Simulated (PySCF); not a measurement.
**CH8O5Si3**

The system: CH8O5Si3, a molecule; neutral, singlet. The structure, one conformer, was relaxed in the gas phase by PBE0-D3(BJ)/def2-SVP. No frequency run checks that it is a minimum.

SMILES: CO[Si]1(O)O[SiH2]O[SiH2]O1

Coordinates in Å:
```
O1     -0.885   -1.071   -0.936
Si2    -2.404   -0.396   -0.963
O3     -2.507    0.639    0.335
Si4    -1.418    1.046    1.523
O5     -0.026    0.182    1.238
Si6     0.471   -0.687   -0.085
O7      1.315   -2.003    0.408
O8      1.437    0.192   -1.064
C9      2.762    0.552   -0.770
H10    -2.602    0.370   -2.220
H11    -3.413   -1.477   -0.820
H12    -1.136    2.504    1.457
H13    -1.958    0.662    2.852
H14     0.973   -2.486    1.166
H15     3.221    0.971   -1.678
H16     2.806    1.320    0.023
H17     3.357   -0.318   -0.446
```

Shieldings: GIAO PBE0/pcSseg-1. Shifts are against computed references at the same level: C TMS (σ 184.4 ppm), H TMS (σ 31.27 ppm), Si TMS (σ 352.0 ppm). Core levels by delta-SCF with SCAN, pcX-2 on the ionised atom and pcseg-1 elsewhere, spin-free X2C (2p3/2 is the spin-free 2p value less a third of a first-order spin-orbit splitting); from the vacuum level, for chosen atoms.

(1) Give the NMR and core-level values of the distinct atoms.

(2) Which of O1, O5, O7, O8 holds its core electrons tightest, and by how much against the loosest?

(3) By CAM-B3LYP/def2-SVPD (TDDFT singlets, Tamm-Dancoff triplets, ionisation by delta-SCF), where does absorption start, and what does vertical ionisation take?

Answers

(1) 
| atoms | bonded to | σ (ppm) | δ (ppm) | core level (eV) |
| --- | --- | --- | --- | --- |
| O1 | 2 Si | 241.0 | - | 1s 538.13 |
| Si2 | 2 O + 2 H | 382.0 | -30.0 | - |
| O3 | 2 Si | 252.0 | - | - |
| Si4 | 2 O + 2 H | 382.5 | -30.5 | - |
| O5 | 2 Si | 240.9 | - | 1s 538.13 |
| Si6 | 4 O | 438.1 | -86.1 | 2p3/2 108.66 |
| O7 | 1 Si + 1 H | 284.6 | - | 1s 538.98 |
| O8 | 1 C + 1 Si | 306.5 | - | 1s 538.32 |
| C9 | 1 O + 3 H | 131.7 | 52.7 | - |
| H10 | 1 Si | 26.12 | 5.14 | - |
| H11 | 1 Si | 26.19 | 5.08 | - |
| H12 | 1 Si | 26.10 | 5.17 | - |
| H13 | 1 Si | 26.19 | 5.08 | - |
| H14 | 1 O | 29.40 | 1.87 | - |
| H15 H16 H17 | 1 C | 27.49 | 3.77 | - |

Values are those of this one static structure, with the three H of a rotating XH3 group averaged; atoms that internal rotation interchanges would show their mean in an NMR spectrum.

(2) O7 (bonded to 1 Si + 1 H), by 0.85 eV over O1 (bonded to 2 Si).

(3) The lowest singlet lies at 7.64 eV (f 0.006), the strongest of the first 6 at 7.84 eV (f 0.014), the lowest triplet at 7.26 eV; vertical ionisation takes 10.65 eV.

The 3 runs behind this took 12 min in all, one thread each of Arm Neoverse V1 on a shared host, launched as `OMP_NUM_THREADS=1 python cluster_run.py task.json out`.
